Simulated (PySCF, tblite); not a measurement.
Isomers of C5H8OSi, one GFN2-xTB conformer each. Single-point energies are computed at PBE0/pcSseg-1 (PySCF, gas phase, no added dispersion term), electronic only.

Question: Rank them by PBE0/pcSseg-1 energy, lowest first (kJ/mol).
A. `C1(C(=CO[SiH2]1)C)=C`
B. `[CH:1]#[C:2][C@H:3]([CH3:4])[C:5](=[O:6])[SiH3:7]` with C2–C3–C5–O6 -110°
C. `[CH3:1][O:2][C:3]1=[CH:4][SiH2:5][CH:6]=[CH:7]1` with C1–O2–C3–C4 0°
D. `[CH2:1]=[C:2]1[CH:3]=[CH:4][O:5][SiH2:6][CH2:7]1` with C1–C2–C3–C4 -158°, C3–C4–O5–Si6 3°, C4–O5–Si6–C7 -23°, O5–Si6–C7–C2 40°

Answer: D (0.0), A (11.5), C (117.6), B (255.8).

As drawn, the lowest has an Si–O bond and a C=C bond outside aromatic rings, which the highest lacks; the highest has a C=O bond and a C≡C bond, which the lowest lacks. GFN2-xTB itself gives, in the same order: 0.0, 13.0, 183.9, 271.9. Both levels put the same isomer lowest; measured from each level's own lowest isomer, the values differ by up to 66.3 kJ/mol (COC1=C[SiH2]C=C1: 183.9 against 117.6).

Question: Which frontier levels, dipoles and rotational constants go with these structures?

Answer: 
```csv
SMILES,"HOMO (eV, PBE0/pcSseg-1)",LUMO (eV),dipole (D),"A, B, C (MHz)"
C=C1C=CO[SiH2]C1,-6.22,-0.57,0.80,"3775, 2080, 1430"
C=C1[SiH2]OC=C1C,-6.08,-0.80,0.89,"3431, 2203, 1375"
COC1=C[SiH2]C=C1,-6.36,-1.16,1.15,"5188, 1486, 1180"
C#C[C@H](C)C(=O)[SiH3],-6.94,-1.34,2.52,"2616, 1570, 1491"
```

Question: What happens when harmonic zero-point energies from GFN2-xTB frequencies are added?

Answer: 
```tsv
SMILES	ZPE (kJ/mol)	electronic (kJ/mol)	with ZPE (kJ/mol)
C=C1C=CO[SiH2]C1	294.6	0.0	0.0
C=C1[SiH2]OC=C1C	293.0	11.5	9.9
COC1=C[SiH2]C=C1	291.5	117.6	114.5
C#C[C@H](C)C(=O)[SiH3]	278.5	255.8	239.7
```

The zero-point energies span 16.1 kJ/mol. The order is unchanged.

Wall time of the runs with 15 atoms in the input: PBE0/pcSseg-1 NMR shielding in PySCF (4 runs), 17 to 41 s each. They ran on one thread of various AMD EPYC and Arm Neoverse processors. The hosts were shared with other jobs, which can slow a run.
